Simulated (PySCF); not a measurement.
Unknown: peak-picked proton spectrum

Formula C$_{4}$H$_{10}$Zn. The spectrum was simulated from the full spin Hamiltonian at 90 MHz with 0.8 Hz Lorentzian lines, from shifts rounded to 0.01 ppm and J to 0.1 Hz, couplings under 1 Hz left out.

Maxima in Hz from TMS (height), grouped by integral:
6H: 122.9 (16), 120.8 (30), 119.4 (20), 113.5 (26), 111.9 (54), 110.7 (100), 103.2 (38), 102.2 (61), 100.9 (40)
4H: 67.8 (27), 65.9 (24), 58.6 (48), 58.2 (48), 56.5 (21), 55.2 (17), 49.3 (30), 48.3 (32), 45.6 (12), 39.9 (10), 37.4 (9)

13C{1H} NMR (computed): δ 12.1 (CH3), 10.9 (CH2).

Level of theory: shieldings: GIAO KT2/pcSseg-2, B3LYP/pcJ-1 (pcSseg-1 on Zn) coupling constants (without the spin–dipole term), geometry: PBE0-D3(BJ)/def2-SVP, in PySCF 2.14.0 with density-fitted response routines (averaged over atoms made equivalent by symmetry, fast rotation or ring inversion, single conformer, no relativistic terms, gas phase).

Shifts are taken against calculated references (same method and geometry level): TMS for 1H and 13C.

Q: Analyse the multiplets.

A: 1H NMR (90 MHz, computed): δ 1.23 (m, 6H), 0.60 (m, 4H). These are first-order names from the parameters used; overlap and second-order distortion can hide them in the list.

Q: What is the compound?

A: diethylzinc (C[CH2][Zn][CH2]C).

Atom-mapped SMILES (the numbers label the heavy atoms): `[CH3:1][CH2:2][Zn:3][CH2:4][CH3:5]`. Hydrogens are named by the atom that carries them.

1. δ 1.23: H(C1)/H(C5), hydrogen on a methyl carbon, coupled to H(C2)/H(C4) (9.6 Hz).
2. δ 0.60: H(C2)/H(C4), hydrogen on an sp3 CH2 bonded to Zn, coupled to H(C1)/H(C5) (9.6 Hz).

This is the structure that produced the data.

Splittings below 1 Hz are ignored in the labels, and close J values are merged. Couplings among chemically equivalent protons are left out too, so labels in AA′BB′ or AA′XX′ sets are apparent multiplicities. Unscaled 3J(H,H) at this level run about 10 % above measured values. Shifts are as computed. Against solution values, carbons near 30 ppm lie about +3 ppm off and those near 130 ppm about -1 ppm. Of 1211 compounds with measured shifts, 218 miss one by over three times the rms of a fit or turn the order of signals round; such compounds aren't used in these exercises.

Time and hardware: of two timed runs behind this (inputs of 15 atoms), the shorter needed 52 s of wall time and the longer 74 s, on one thread of Arm Neoverse V1. Of these: KT2/pcSseg-2 NMR shielding, 74 s. The hosts were shared with other jobs.
